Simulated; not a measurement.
Molecular dynamics of CH₅As

input.yaml

```yaml
crystal:
  periodic: [false, false, false]
  atoms:
    - { symbol: C, position_ang: [-0.551139, -0.786931, -0.317053] }
    - { symbol: As, position_ang: [0.492966, 0.550421, 0.407402] }
    - { symbol: H, position_ang: [-0.285161, -1.761563, 0.068167] }
    - { symbol: H, position_ang: [1.346092, -0.545226, -0.351151] }
    - { symbol: H, position_ang: [-1.544686, -0.669136, -0.736557] }
    - { symbol: H, position_ang: [-0.071531, 1.530098, 1.524234] }
    - { symbol: H, position_ang: [0.674661, 1.614337, -0.64064] }
basis:
  gaussian: { orbitals: def2-TZVP }
hamiltonian:
  xc: r2scan
  dispersion: d4
md:
  timestep: 0.5
  n_steps: 200
  ensemble: nve
  temperature: 100.0
  initial_velocities: maxwell_boltzmann
  seed: 9192
```

Run as:

```bash
$ dft run input.yaml --threads 2 --pin off --max-ram 3072MiB --backend cpu --events-out ev --progress --plain --runs-dir out
```

It starts at the highest image of a converged band. Of that band: Neighbouring images differ by up to 1.7 eV, so the band resolves the path poorly. A vibrational analysis at the climbing image gives one clearly imaginary mode, 1019i cm⁻¹: a first-order saddle point.

Output, in part (step lines, the closing report, with atoms numbered from 0):

```
md step     0: t =     0.00 fs  T =   100.0 K  F+E_penalty+E_count = -61955.06749989 eV  E_kin = 0.064630 eV  conserved = -61955.00286989 eV  (30 SCF iters)
md step     1: t =     0.50 fs  T =    98.0 K  F+E_penalty+E_count = -61955.06619412 eV  E_kin = 0.063347 eV  conserved = -61955.00284732 eV  (34 SCF iters)
md step     2: t =     1.00 fs  T =    92.5 K  F+E_penalty+E_count = -61955.06256777 eV  E_kin = 0.059766 eV  conserved = -61955.00280144 eV  (34 SCF iters)
md step     3: t =     1.50 fs  T =    84.4 K  F+E_penalty+E_count = -61955.05731752 eV  E_kin = 0.054575 eV  conserved = -61955.00274262 eV  (34 SCF iters)
md step     4: t =     2.00 fs  T =    75.3 K  F+E_penalty+E_count = -61955.05135346 eV  E_kin = 0.048671 eV  conserved = -61955.00268215 eV  (34 SCF iters)
md step     5: t =     2.50 fs  T =    66.5 K  F+E_penalty+E_count = -61955.04562132 eV  E_kin = 0.042991 eV  conserved = -61955.00262983 eV  (33 SCF iters)
md step     6: t =     3.00 fs  T =    59.3 K  F+E_penalty+E_count = -61955.04094630 eV  E_kin = 0.038354 eV  conserved = -61955.00259230 eV  (33 SCF iters)
md step     7: t =     3.50 fs  T =    54.7 K  F+E_penalty+E_count = -61955.03792522 eV  E_kin = 0.035353 eV  conserved = -61955.00257235 eV  (34 SCF iters)
[... lines left out ...]
Total energy: -61957.27095730 eV, -2276.8877115343 hartree
Atom 0 at    -0.636285    -0.971862    -0.478317 Å, force    -0.522755    -0.385630    -0.460800 eV/Å
Atom 1 at     0.547875     0.591351     0.440583 Å, force    -3.340310     1.279503    -0.075213 eV/Å
Atom 2 at    -0.600294    -1.427033     0.557514 Å, force    -0.220193    -0.671710    -1.566236 eV/Å
Atom 3 at     0.030451    -1.540068    -1.333144 Å, force    -1.692118     1.368505     2.464420 eV/Å
Atom 4 at    -1.838799    -0.931699    -0.808464 Å, force     3.465143     0.484886     0.799052 eV/Å
Atom 5 at    -0.834380     1.370623     1.340649 Å, force     1.998933    -1.466075    -1.061172 eV/Å
Atom 6 at     0.295736     1.858075    -0.437149 Å, force     0.311301    -0.609480    -0.100051 eV/Å
Dipole moment:    -0.015666    -0.118993    -0.083092 e Å
```

The steps, from the saved trajectory:

```
time (fs)  T (K)  potential energy less start (eV)  conserved less start (meV/atom)
        0    100                             0.000                             0.00
        3     59                             0.027                             0.04
        6     74                             0.017                             0.03
        9    130                            -0.019                             0.04
       12    345                            -0.158                             0.14
       15   1392                            -0.832                             0.42
       18   4372                            -2.770                            -1.19
       21   5050                            -3.206                            -1.00
       24   3468                            -2.176                             0.11
       27   3094                            -1.935                             0.04
       30   4285                            -2.717                            -1.67
       33   2267                            -1.399                             0.21
       36   2040                            -1.252                             0.26
       39   2055                            -1.265                            -0.22
       42   3775                            -2.385                            -1.35
       45   3423                            -2.148                            -0.09
       48   3014                            -1.884                             0.01
       51   1969                            -1.207                             0.11
       54   3263                            -2.051                            -0.93
       57   2421                            -1.493                             0.98
       60   2684                            -1.672                            -0.31
       63   1734                            -1.055                             0.18
       66   3096                            -1.941                            -0.67
       69   2934                            -1.828                             0.48
       72   3600                            -2.269                            -0.93
       75   3337                            -2.092                             0.08
       78   4378                            -2.776                            -1.63
       81   2944                            -1.842                            -0.61
       84   2955                            -1.852                            -0.94
       87   2016                            -1.236                             0.22
       90   3476                            -2.194                            -1.65
       93   3031                            -1.891                             0.39
       96   4201                            -2.656                            -0.76
       99   3130                            -1.957                             0.20
```

The run went to its last step. The conserved energy stayed within 3.4 meV per atom of its start (net change -0.17 meV per atom), so there is no drift, though single steps change it by up to 23 meV in the whole system, a sign of fast motions only just resolved. The kinetic energy rose, since the run started high on the potential surface and went downhill. A run of 0.1 ps of so small a system gives no equilibrium averages. The orbitals stay closed-shell, which can raise the energy where a bond breaks towards radicals; this wasn't checked here.

Between its relaxed ends the band would form As2–H4 and break C1–H4. These pairs go: As2–H4 1.58 → 2.82 Å, C1–H4 1.91 → 1.22 Å. In the last frame they stand as before the step (other bonds may differ from the relaxed reactants and products). These pairs come and go: their bonding changes 12 times, last at 86 of 100 fs, so the outcome isn't settled. It ends as one piece, CH5As. Pairs count as bonded within 1.25 times the sum of covalent radii (0.12 Å more for H–H).

Last frame:

```xyz
7
Properties=species:S:1:pos:R:3
C -0.636 -0.972 -0.478
As 0.548 0.591 0.441
H -0.600 -1.427 0.557
H 0.030 -1.540 -1.333
H -1.839 -0.932 -0.808
H -0.834 1.371 1.341
H 0.296 1.858 -0.437
```

Run time: 2.3 min on 2 threads of AMD EPYC 9R45 (Zen 5), with other jobs on the host, peak memory 0.2 GiB.
